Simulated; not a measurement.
Results of a calculation; reference values are marked as such.
Ionisation ladder of californium, from Cf44+ to Cf65+. Each ion is in the ground configuration listed by NIST, and IE = E(next ion) - E(this ion). Code: a radial shooting solver on a logarithmic mesh with Libxc functionals. Model: scalar-relativistic Kohn-Sham, LDA (Slater exchange, VWN5 correlation), spin-polarised, spherical densities, finite nucleus; open shells are filled with parallel spins first (spin-orbit coupling, left out, can overturn this in heavy ions); Fermi nuclear charge, rms radius 5.84 fm (estimated from 0.836 A^(1/3) + 0.57 fm).

Cf44+: configuration [Kr] 4d10 4f8; IE, Delta-SCF (eV) 2195.2; -e(HOMO) (eV) 2157.8; HOMO 4f down; IE, NIST (eV) 2130; kind theory; error (eV) +65.2
Cf45+: configuration [Kr] 4d10 4f7; IE, Delta-SCF (eV) 2290.3; -e(HOMO) (eV) 2252.0; HOMO 4f up; IE, NIST (eV) 2220; kind theory; error (eV) +70.3
Cf46+: configuration [Kr] 4d10 4f6; IE, Delta-SCF (eV) 2369.4; -e(HOMO) (eV) 2330.6; HOMO 4f up; IE, NIST (eV) 2320; kind theory; error (eV) +49.4
Cf47+: configuration [Kr] 4d10 4f5; IE, Delta-SCF (eV) 2449.4; -e(HOMO) (eV) 2410.2; HOMO 4f up; IE, NIST (eV) 2410; kind theory; error (eV) +39.4
Cf48+: configuration [Kr] 4d10 4f4; IE, Delta-SCF (eV) 2530.3; -e(HOMO) (eV) 2490.7; HOMO 4f up; IE, NIST (eV) 2490; kind theory; error (eV) +40.3
Cf49+: configuration [Kr] 4d10 4f3; IE, Delta-SCF (eV) 2612.1; -e(HOMO) (eV) 2572.1; HOMO 4f up; IE, NIST (eV) 2580; kind theory; error (eV) +32.1
Cf50+: configuration [Kr] 4d10 4f2; IE, Delta-SCF (eV) 2694.8; -e(HOMO) (eV) 2654.4; HOMO 4f up; IE, NIST (eV) 2670; kind theory; error (eV) +24.8
Cf51+: configuration [Kr] 4d10 4f1; IE, Delta-SCF (eV) 2778.3; -e(HOMO) (eV) 2737.6; HOMO 4f up; IE, NIST (eV) 2750; kind theory; error (eV) +28.3
Cf52+: configuration [Kr] 4d10; IE, Delta-SCF (eV) 3220.2; -e(HOMO) (eV) 3184.2; HOMO 4d; IE, NIST (eV) 3186; kind theory; error (eV) +34.2
Cf53+: configuration [Kr] 4d9; IE, Delta-SCF (eV) 3297.9; -e(HOMO) (eV) 3261.7; HOMO 4d down; IE, NIST (eV) 3261; kind theory; error (eV) +36.9
Cf54+: configuration [Kr] 4d8; IE, Delta-SCF (eV) 3376.0; -e(HOMO) (eV) 3339.6; HOMO 4d down; IE, NIST (eV) 3340; kind theory; error (eV) +36.0
Cf55+: configuration [Kr] 4d7; IE, Delta-SCF (eV) 3454.4; -e(HOMO) (eV) 3417.9; HOMO 4d down; IE, NIST (eV) 3424; kind theory; error (eV) +30.4
Cf56+: configuration [Kr] 4d6; IE, Delta-SCF (eV) 3533.1; -e(HOMO) (eV) 3496.5; HOMO 4d down; IE, NIST (eV) 3503; kind theory; error (eV) +30.1
Cf57+: configuration [Kr] 4d5; IE, Delta-SCF (eV) 3631.0; -e(HOMO) (eV) 3593.4; HOMO 4d up; IE, NIST (eV) 3581; kind theory; error (eV) +50.0
Cf58+: configuration [Kr] 4d4; IE, Delta-SCF (eV) 3711.9; -e(HOMO) (eV) 3674.1; HOMO 4d up; IE, NIST (eV) 3747; kind theory; error (eV) -35.1
Cf59+: configuration [Kr] 4d3; IE, Delta-SCF (eV) 3793.2; -e(HOMO) (eV) 3755.2; HOMO 4d up; IE, NIST (eV) 3828; kind theory; error (eV) -34.8
Cf60+: configuration [Kr] 4d2; IE, Delta-SCF (eV) 3874.8; -e(HOMO) (eV) 3836.6; HOMO 4d up; IE, NIST (eV) 3915; kind theory; error (eV) -40.2
Cf61+: configuration [Kr] 4d1; IE, Delta-SCF (eV) 3956.6; -e(HOMO) (eV) 3918.4; HOMO 4d up; IE, NIST (eV) 3998; kind theory; error (eV) -41.4
Cf62+: configuration [Kr]; IE, Delta-SCF (eV) 4443.5; -e(HOMO) (eV) 4406.9; HOMO 4p; IE, NIST (eV) 4329; kind theory; error (eV) +114.5
Cf63+: configuration [Ar] 3d10 4s2 4p5; IE, Delta-SCF (eV) 4523.9; -e(HOMO) (eV) 4487.5; HOMO 4p down; IE, NIST (eV) 4407; kind theory; error (eV) +116.9
Cf64+: configuration [Ar] 3d10 4s2 4p4; IE, Delta-SCF (eV) 4603.4; -e(HOMO) (eV) 4567.6; HOMO 4p down; IE, NIST (eV) 4494; kind theory; error (eV) +109.4
Cf65+: configuration [Ar] 3d10 4s2 4p3; IE, Delta-SCF (eV) 4703.5; -e(HOMO) (eV) 4666.0; HOMO 4p up; IE, NIST (eV) 4570; kind theory; error (eV) +133.5

Reference values: NIST Atomic Spectra Database (exp. = measured, semi-emp. = semi-empirical, theory = theoretical value adopted there). The ionisation energy per charge of the ion left behind rises most, in proportion, at Cf52+ ([Kr] 4d10), from 53.430 to 60.759 eV. Open shells are spherical and high-spin; term and fine-structure splittings are not resolved. Spin-orbit splitting is averaged out at the scalar-relativistic level.

Run times: 23 timed runs behind this needed 0.19 to 0.26 s of wall time each (median 0.22 s), on one thread (processor not recorded).
